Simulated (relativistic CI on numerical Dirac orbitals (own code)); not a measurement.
**Radial parameters of Rf⁶⁴⁺**

Method of calculation: Dirac-Coulomb-Breit CI, KLI orbitals optimised for each configuration, model QED (radiative potential, 1s self-energy scaled to tabulated hydrogen-like ionisation energies), unscaled Slater integrals (own radial code, finite nucleus).

Slater integrals F^k, G^k are unscaled and averaged over j, outside the closed core [Ar] 3d10; ζ comes from projecting the Hamiltonian with its Breit term on Σ l·s of the shell.

- 4s²4p⁶4d⁴: F^2(4d,4d) = 382880, F^4(4d,4d) = 260860, ζ(4d) = 352760 cm⁻¹; <r>(4d) = 0.259, <r^2>(4d) = 0.07689 (bohr units).
- 4s²4p⁶4d³4f: F^2(4d,4d) = 382700, F^4(4d,4d) = 260730, ζ(4d) = 352450, F^2(4d,4f) = 388160, F^4(4d,4f) = 250950, G^1(4d,4f) = 368220, G^3(4d,4f) = 262580, G^5(4d,4f) = 195620, ζ(4f) = 77974 cm⁻¹; <r>(4d) = 0.2591, <r^2>(4d) = 0.07698, <r>(4f) = 0.2362, <r^2>(4f) = 0.06283 (bohr units).
- 4s²4p⁵4d⁵: ζ(4p) = 3.1342e+06, F^2(4d,4d) = 382840, F^4(4d,4d) = 260820, F^2(4p,4d) = 381820, G^1(4p,4d) = 466990, G^3(4p,4d) = 299550, ζ(4d) = 352060 cm⁻¹; <r>(4p) = 0.2576, <r^2>(4p) = 0.07568, <r>(4d) = 0.259, <r^2>(4d) = 0.0769 (bohr units).

Question: Give the Racah parameters of the d shell in 4s²4p⁶4d⁴.

Answer: B = F²/49 − 5F⁴/441 = 4856 cm⁻¹ and C = 35F⁴/441 = 20703 cm⁻¹.

Averages of the first 10 configurations, taken without configuration mixing, which lowers the lowest level and can move excited configurations by several eV; other configurations of the list can lie among them:

```
Configuration  Parity  States  Average energy above the lowest level (eV)
    4s²4p⁶4d⁴    even     210                                       267.1
  4s²4p⁶4d³4f     odd    1680                                       664.4
    4s²4p⁵4d⁵     odd    1512                                       822.5
     4s4p⁶4d⁵    even     504                                      1423.3
   4s4p⁶4d⁴4f     odd    5880                                      1817.0
4s²4p⁶4d²4f5s     odd    1260                                      1889.1
  4s²4p⁶4d³5s    even     240                                      1492.9
  4s²4p⁶4d³5p     odd     720                                      1760.4
  4s²4p⁶4d³5d    even    1200                                      2018.0
4s²4p⁶4d²5s5p     odd     540                                      2994.8
```

Run time: the calculation behind this needed 2.8 s of wall time on one thread of Arm Neoverse N1. The host was shared, so the time is rough.
